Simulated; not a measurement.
The structure below was handed to an optimiser as a first guess. H9Si4 (intended: SMILES [SiH2][SiH]([SiH3])[SiH3]), bond Si2-Si3 stretched by 0.5 A.

```xyz
13

Si     0.1815     2.5224     0.1060
Si     0.1104     0.3192    -0.5268
Si    -2.1088    -1.2873     0.2125
Si     2.1316    -0.7307    -0.0526
H     -0.5626     3.5736    -0.5963
H      0.0043     2.8594     1.5227
H      0.0384     0.4352    -2.0078
H     -2.6858    -2.0957    -0.8661
H     -3.1968    -0.4425     0.7201
H     -1.7551    -2.2096     1.2965
H      1.9477    -2.0774     0.4944
H      2.9799    -0.8842    -1.2355
H      2.9153     0.0176     0.9329
```
Charge 0, spin multiplicity 2.

Level of theory: B3LYP (VWN5)/def2-TZVP, unrestricted.

After 21 energy evaluations the energy has fallen by 18.7 kcal/mol and the intended bonds are there. Against the start: Newly counted as bonds: Si2–Si3 (2.84 → 2.36 Å). The end point (C1): minimum.

Final geometry:
Bond lengths (Å): Si1–Si2 2.338, Si1–H5 1.488, Si1–H6 1.487, Si2–Si3 2.360, Si2–Si4 2.355, Si2–H7 1.489, Si3–H8 1.486, Si3–H9 1.484, Si3–H10 1.484, Si4–H11 1.484, Si4–H12 1.484, Si4–H13 1.484; angles (°): Si2–Si1–H5 114.2, Si2–Si1–H6 113.3, H5–Si1–H6 109.1, Si1–Si2–Si3 111.5, Si1–Si2–Si4 110.1, Si1–Si2–H7 107.4, Si3–Si2–Si4 111.2, Si3–Si2–H7 108.1, Si4–Si2–H7 108.4, Si2–Si3–H8 111.0, Si2–Si3–H9 110.2, Si2–Si3–H10 109.7, H8–Si3–H9 108.7, H8–Si3–H10 108.6, H9–Si3–H10 108.7, Si2–Si4–H11 110.4, Si2–Si4–H12 110.7, Si2–Si4–H13 110.0, H11–Si4–H12 108.7, H11–Si4–H13 108.5, H12–Si4–H13 108.6.

At the end point <S²> = 0.75. Bonds are judged by distance (1.2 times the sum of covalent radii, 1.32 for bridging hydrogen, 1.5 where pieces are held stiffly; atoms across a flat four-ring of two O, N, S or halogen bridges, and doubly bridged s-block atoms, are not joined).
